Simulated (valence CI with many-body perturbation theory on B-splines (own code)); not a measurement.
# E1 transitions of Cf LXXXVI

Method: configuration interaction combined with many-body perturbation theory (CI+MBPT): three valence electrons over a frozen Dirac-Fock core [Ne], radial functions for each j: 11 s, 11 p, 9 d, 7 f, 5 g, 2 h, 1 i, with the one-electron correlation potential Σ1 (screened to all orders), the two-electron term Σ2, the three-electron term Σ3, Breit, model QED; selected single and double excitations, second order for the rest (own B-spline code, finite nucleus).

No measured spectrum was set against this ion. As an estimate, large intervals hold to a few tenths of a per cent, small ones and those within an open d or f shell to about a per cent.

Lines 51 to 100 of 274 in falling wavelength, among levels below 34350 × 10³ cm⁻¹, chosen from the strongest by gf and those to the six lowest levels. Wavelengths and rates use the calculated energies. Electric multipoles are in the length gauge, E1 and E2 with the static RPA response of the core. Weak lines are less certain than strong ones. Lines between different terms over intervals too small for the method are left out, as are lines whose strength nearly cancels. The highest levels of a list are the least certain.

Levels are named by their leading jj configuration (3d3/2^4 stands for four electrons in 3d with j = 3/2), which in mixed levels can hold well under half, so a name can repeat and another be missing. Letters in brackets count levels of one name in rising energy.

```
λ vac (nm)                          Upper                       Lower   A (s⁻¹)  S (a.u.)
     3.359         (3s 3p1/2 3d3/2) J=1/2  (3s 3p1/2 3p3/2) J=3/2 [a]  1.11e+10  4.17e-04
     3.192     (3s 3p1/2 3d3/2) J=3/2 [b]  (3s 3p1/2 3p3/2) J=3/2 [a]  2.22e+08  1.43e-05
     2.277     (3s 3p1/2 3d5/2) J=5/2 [b]          (3s^2 3d3/2) J=3/2  1.68e+11  5.86e-03
     2.213          (3p1/2^2 3d5/2) J=5/2  (3s 3p1/2 3d3/2) J=3/2 [b]  1.39e+11  4.47e-03
     2.200      (3p1/2 3p3/2 3d5/2) J=9/2      (3s 3p3/2 3d3/2) J=7/2  1.12e+11  5.87e-03
     2.191     (3s 3p3/2 3d5/2) J=3/2 [a]          (3s 3p3/2^2) J=3/2  4.13e+11  8.57e-03
     2.174  (3p1/2 3p3/2 3d5/2) J=5/2 [a]  (3s 3p3/2 3d3/2) J=5/2 [b]  1.08e+11  3.28e-03
     2.148     (3s 3p1/2 3d5/2) J=5/2 [a]  (3s 3p1/2 3p3/2) J=3/2 [b]  8.66e+08  2.54e-05
     2.106     (3s 3d3/2 3d5/2) J=3/2 [b]  (3s 3p3/2 3d3/2) J=1/2 [b]  4.26e+11  7.86e-03
     2.104     (3s 3d3/2 3d5/2) J=7/2 [b]  (3s 3p3/2 3d3/2) J=5/2 [c]  1.01e+12  3.72e-02
     2.101     (3s 3d3/2 3d5/2) J=5/2 [b]  (3s 3p3/2 3d3/2) J=5/2 [c]  3.73e+11  1.03e-02
     2.076         (3s 3p1/2 3d5/2) J=3/2      (3s 3p1/2 3p3/2) J=1/2  9.14e+11  1.61e-02
     2.069     (3s 3p1/2 3d5/2) J=5/2 [a]      (3s 3p1/2 3p3/2) J=5/2  3.61e+10  9.47e-04
     2.066  (3p1/2 3p3/2 3d5/2) J=3/2 [a]       (3p1/2 3p3/2^2) J=3/2  5.48e+11  9.55e-03
     2.063         (3s 3d3/2 3d5/2) J=1/2  (3s 3p3/2 3d3/2) J=1/2 [b]  1.05e+12  9.07e-03
     2.050  (3p1/2 3p3/2 3d5/2) J=5/2 [b]  (3s 3p3/2 3d3/2) J=3/2 [a]  1.79e+11  4.56e-03
     2.048     (3s 3d3/2 3d5/2) J=5/2 [b]  (3s 3p3/2 3d3/2) J=3/2 [b]  6.43e+11  1.64e-02
     2.047     (3s 3d3/2 3d5/2) J=5/2 [a]  (3s 3p3/2 3d3/2) J=5/2 [b]  1.29e+11  3.27e-03
     2.038      (3p1/2 3p3/2 3d5/2) J=1/2       (3p1/2 3p3/2^2) J=1/2  9.15e+11  7.65e-03
     2.036         (3s 3p3/2 3d5/2) J=1/2          (3s 3p3/2^2) J=1/2  1.36e+12  1.13e-02
     2.022     (3s 3p3/2 3d5/2) J=5/2 [a]          (3s 3p3/2^2) J=5/2  9.37e+11  2.29e-02
     2.017     (3s 3p1/2 3d5/2) J=5/2 [b]  (3s 3p1/2 3p3/2) J=3/2 [b]  7.05e+11  1.71e-02
     2.015     (3s 3d3/2 3d5/2) J=7/2 [a]  (3s 3p3/2 3d3/2) J=5/2 [b]  1.34e+12  4.33e-02
     2.014     (3s 3p3/2 3d5/2) J=3/2 [b]          (3s 3p3/2^2) J=3/2  2.06e+11  3.32e-03
     2.011     (3s 3d3/2 3d5/2) J=3/2 [b]  (3s 3p3/2 3d3/2) J=3/2 [b]  5.83e+11  9.37e-03
     2.011  (3p1/2 3p3/2 3d5/2) J=3/2 [b]       (3p1/2 3p3/2^2) J=1/2  6.46e+11  1.04e-02
     2.006     (3s 3p3/2 3d5/2) J=5/2 [b]          (3s 3p3/2^2) J=3/2  2.05e+12  4.90e-02
     2.005  (3p1/2 3p3/2 3d5/2) J=5/2 [a]  (3s 3p3/2 3d3/2) J=5/2 [a]  6.13e+11  1.46e-02
     2.003         (3s 3p1/2 3d5/2) J=3/2  (3s 3p1/2 3p3/2) J=3/2 [b]  2.30e+11  3.65e-03
     2.000     (3s 3d3/2 3d5/2) J=5/2 [a]  (3s 3p3/2 3d3/2) J=3/2 [a]  1.01e+12  2.40e-02
     1.996             (3s^2 3d5/2) J=5/2          (3s^2 3p3/2) J=3/2  1.30e+12  3.06e-02
     1.995     (3s 3d3/2 3d5/2) J=3/2 [a]       (3p1/2 3p3/2^2) J=1/2  2.88e+11  4.52e-03
     1.994          (3p1/2^2 3d5/2) J=5/2       (3p1/2^2 3p3/2) J=3/2  7.02e+11  1.65e-02
     1.993         (3s 3p1/2 3d5/2) J=7/2      (3s 3p1/2 3p3/2) J=5/2  1.03e+12  3.22e-02
     1.988     (3s 3p3/2 3d5/2) J=7/2 [a]          (3s 3p3/2^2) J=5/2  1.45e+12  4.51e-02
     1.988  (3p1/2 3p3/2 3d5/2) J=5/2 [b]       (3p1/2 3p3/2^2) J=3/2  1.62e+12  3.76e-02
     1.981     (3s 3p3/2 3d5/2) J=3/2 [b]          (3s 3p3/2^2) J=1/2  1.02e+12  1.57e-02
     1.979     (3s 3p1/2 3d5/2) J=5/2 [a]  (3s 3p1/2 3p3/2) J=3/2 [a]  1.19e+12  2.74e-02
     1.976  (3p1/2 3p3/2 3d5/2) J=3/2 [b]  (3s 3p3/2 3d3/2) J=1/2 [a]  2.34e+11  3.56e-03
     1.969  (3p1/2 3p3/2 3d5/2) J=7/2 [b]  (3s 3p3/2 3d3/2) J=5/2 [a]  1.37e+12  4.13e-02
     1.968     (3s 3d3/2 3d5/2) J=3/2 [a]  (3s 3p3/2 3d3/2) J=3/2 [a]  2.57e+11  3.86e-03
     1.965     (3s 3p3/2 3d5/2) J=3/2 [a]          (3s 3p3/2^2) J=5/2  2.34e+11  3.51e-03
     1.960     (3s 3d3/2 3d5/2) J=3/2 [a]  (3s 3p3/2 3d3/2) J=1/2 [a]  6.96e+11  1.04e-02
     1.947     (3s 3p1/2 3d5/2) J=5/2 [b]      (3s 3p1/2 3p3/2) J=5/2  2.44e+11  5.34e-03
     1.935         (3s 3d3/2 3d5/2) J=9/2      (3s 3p3/2 3d3/2) J=7/2  1.21e+12  4.33e-02
     1.935         (3s 3p1/2 3d5/2) J=3/2      (3s 3p1/2 3p3/2) J=5/2  3.44e+10  4.91e-04
     1.923     (3s 3d3/2 3d5/2) J=5/2 [b]  (3s 3p3/2 3d3/2) J=5/2 [b]  1.92e+11  4.05e-03
     1.907     (3s 3d3/2 3d5/2) J=7/2 [b]      (3s 3p3/2 3d3/2) J=7/2  2.16e+11  5.91e-03
     1.896     (3s 3p3/2 3d5/2) J=7/2 [b]          (3s 3p3/2^2) J=5/2  6.65e+11  1.79e-02
     1.867     (3s 3p1/2 3d5/2) J=5/2 [b]  (3s 3p1/2 3p3/2) J=3/2 [a]  5.73e+09  1.10e-04
```

Timing: the calculation behind this took 94 s (wall time) on one thread of Arm Neoverse V1. The host was shared, so the time is rough.
